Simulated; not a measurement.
Values are calculated unless marked as measured or tabulated.
All-electron atom: the thorium ion Th2+ in [Rn] 5f1 6d1.

Code: a radial shooting solver on a logarithmic mesh with Libxc functionals. Model: Dirac Kohn-Sham, LDA (Slater exchange, Perdew-Wang correlation), spin-unpolarised, spherical densities, finite nucleus; open shells are shared between the two j in proportion to 2j + 1; Fermi nuclear charge, rms radius 5.7848 fm.

Energy parts (eV):
part                       energy
total                  -721319.56
kinetic                 871959.31
electron-nucleus      -1850524.21
Hartree                 269372.50
exchange-correlation    -12127.16

Orbitals (lengths in bohr, moments of r in powers of bohr):
orbital,occ.,eigenvalue (eV),<1/r>
1s1/2,2,-109591.9,117.7
2s1/2,2,-20310.66,29.63
2p1/2,2,-19595.30,29.62
2p3/2,4,-16166.24,22.21
3s1/2,2,-5095.338,10.81
3p1/2,2,-4765.282,10.73
3p3/2,4,-3980.079,8.771
3d3/2,4,-3443.965,8.677
3d5/2,6,-3282.656,8.273
4s1/2,2,-1286.028,4.630
4p1/2,2,-1137.583,4.525
4p3/2,4,-934.9705,3.848
4d3/2,4,-694.7607,3.667
4d5/2,6,-657.2641,3.525
4f5/2,6,-341.8211,3.248
4f7/2,8,-332.2616,3.195
5s1/2,2,-290.0388,2.038
5p1/2,2,-233.2678,1.927
5p3/2,4,-186.6178,1.677
5d3/2,4,-103.2978,1.449
5d5/2,6,-96.4799,1.396
5f5/2,0.428571,-14.1542,0.8234
5f7/2,0.571429,-13.5517,0.8011
6s1/2,2,-55.9217,0.8554
6p1/2,2,-39.8002,0.7555
6p3/2,4,-32.1822,0.6554
6d3/2,0.4,-14.2878,0.4501
6d5/2,0.6,-13.6863,0.4333
7s1/2,0,-14.5192,0.3496
7p1/2,0,-10.8258,0.2980
7p3/2,0,-9.5729,0.2695

The highest occupied level is 5f7/2 at -13.552 eV. The configuration is held as typed, so some empty levels lie below it. The electron density at the nucleus is 5.194e+06 e/bohr^3. The density falls to 0.001 e/bohr^3 at r = 4.15 bohr.

Time and hardware: the run behind this took 0.29 s of wall time on one thread (processor not recorded).
